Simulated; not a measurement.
Molecule: HgBr2, charge 0, multiplicity 1. 
Geometry from a B3LYP-D3(BJ)/def2-TZVP optimisation:
```xyz
3

Hg     0.0000     0.0000     0.0000
Br     0.0000     0.0000     2.4249
Br     0.0000     0.0000    -2.4249
```
Charge 0, spin multiplicity 1.

Wanted: vertical triplet-singlet gap (E(triplet) - E(singlet); each state is the SCF solution reached for its spin), in kcal/mol. Correlated levels leave the core frozen; radicals and triplets are spin-unrestricted; no spin-orbit term is included. Frozen are the shells of the preceding noble gas and the d and f shells that filled before the atom's block. Past Kr the def2 sets carry scalar-relativistic core potentials. Basis-set limits of correlation are two-point, X^-3; Hartree-Fock from the larger set.

```
level                                program  vertical triplet-singlet gap (kcal/mol)
-----------------------------------  -------  ---------------------------------------
HF/def2-SVPD                         unnamed                                    104.2
HF/def2-TZVPPD                       unnamed                                    104.2
HF/def2-QZVPPD                       unnamed                                    103.8
SVWN5/def2-TZVPD                     unnamed                                     81.9
PBE/def2-TZVPD                       unnamed                                     82.7
r2SCAN/def2-TZVPD                    unnamed                                     87.3
B3LYP/def2-TZVPD                     unnamed                                     89.8
PBE0/def2-TZVPD                      unnamed                                     93.0
BHLYP/def2-TZVPD                     unnamed                                    101.7
CAM-B3LYP/def2-TZVPD                 unnamed                                     99.5
wB97M-V/def2-TZVPD                   unnamed                                    105.7
wB97X-V/def2-TZVPD                   unnamed                                    107.0
B2PLYP/def2-TZVPD                    unnamed                                     97.1
MP2/def2-SVPD                        unnamed                                    103.2
RI-MP2/def2-TZVPPD                   unnamed                                    103.2
RI-MP2/def2-QZVPPD                   unnamed                                    103.8
RI-MP2/CBS(def2-TZVPPD,def2-QZVPPD)  unnamed                                    104.6
SCS-MP2/def2-SVPD                    unnamed                                    104.4
CCSD/def2-SVPD                       unnamed                                    103.3
CCSD(T)/def2-SVPD                    unnamed                                    102.9
```
